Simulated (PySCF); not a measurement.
Unrelated species, one level of theory. The calculation used PySCF, TDDFT CAM-B3LYP/def2-SVPD, vertical, gas phase, core orbitals frozen in the response. Geometries: GFN2-xTB; one conformer of each isolated species. Triplets are in the Tamm–Dancoff approximation. Ions are computed without counter-ions or solvent.

Task: Rank by computed S1–T1 gap, lowest first.
A. `C[C@@]1(C#N)CO1`
B. `Cc1ccon1`
C. `Nc1ccoc1`
D. `C(OC)c1[nH]c[nH+]c1`
E. `C#CC(=O)NC`
F. `O(c1cnco1)C`
G. `N#CC1COC1`

Result: E (0.45 eV), G (0.61 eV), A (1.20 eV), C (1.59 eV), D (1.73 eV), F (1.89 eV), B (2.20 eV).

```json
{"SMILES": "C#CC(=O)NC", "S1−T1 (eV)": "0.45", "S1 (eV)": "5.12", "T1 (eV)": "4.67", "S1 mainly": "H-1→L (96%)", "T1 mainly": "H→L (87%)", "f(S1)": "0.000"}
{"SMILES": "N#CC1COC1", "S1−T1 (eV)": "0.61", "S1 (eV)": "6.99", "T1 (eV)": "6.39", "S1 mainly": "H→L+2 (47%)", "T1 mainly": "H-2→L+1 (36%)", "f(S1)": "0.001"}
{"SMILES": "C[C@@]1(C#N)CO1", "S1−T1 (eV)": "1.20", "S1 (eV)": "7.36", "T1 (eV)": "6.17", "S1 mainly": "H→L+1 (27%)", "T1 mainly": "H→L+1 (31%)", "f(S1)": "0.015"}
{"SMILES": "Nc1ccoc1", "S1−T1 (eV)": "1.59", "S1 (eV)": "5.38", "T1 (eV)": "3.79", "S1 mainly": "H→L (90%)", "T1 mainly": "H→L+1 (77%)", "f(S1)": "0.003"}
{"SMILES": "COCc1c[nH+]c[nH]1", "S1−T1 (eV)": "1.73", "S1 (eV)": "6.13", "T1 (eV)": "4.40", "S1 mainly": "H→L (74%)", "T1 mainly": "H-1→L (55%)", "f(S1)": "0.160"}
{"SMILES": "COc1cnco1", "S1−T1 (eV)": "1.89", "S1 (eV)": "5.88", "T1 (eV)": "3.99", "S1 mainly": "H→L+1 (98%)", "T1 mainly": "H→L+1 (89%)", "f(S1)": "0.198"}
{"SMILES": "Cc1ccon1", "S1−T1 (eV)": "2.20", "S1 (eV)": "6.59", "T1 (eV)": "4.39", "S1 mainly": "H-2→L (94%)", "T1 mainly": "H→L (91%)", "f(S1)": "0.005"}
```

H and L stand for HOMO and LUMO. For `C#CC(=O)NC`, `N#CC1COC1`, `Nc1ccoc1`, `COCc1c[nH+]c[nH]1` and `Cc1ccon1` the leading configurations of S1 and T1 differ. Singlets come from full response and triplets from the Tamm–Dancoff approximation.

Time and hardware: 7 timed runs behind this (TDDFT CAM-B3LYP/def2-SVPD; inputs of 11 to 17 atoms) needed 18 to 76 s of wall time each (median 21 s), on one thread of Intel Xeon 6975P-C or Intel Xeon Platinum 8375C (where recorded). Some hosts were shared with other jobs.
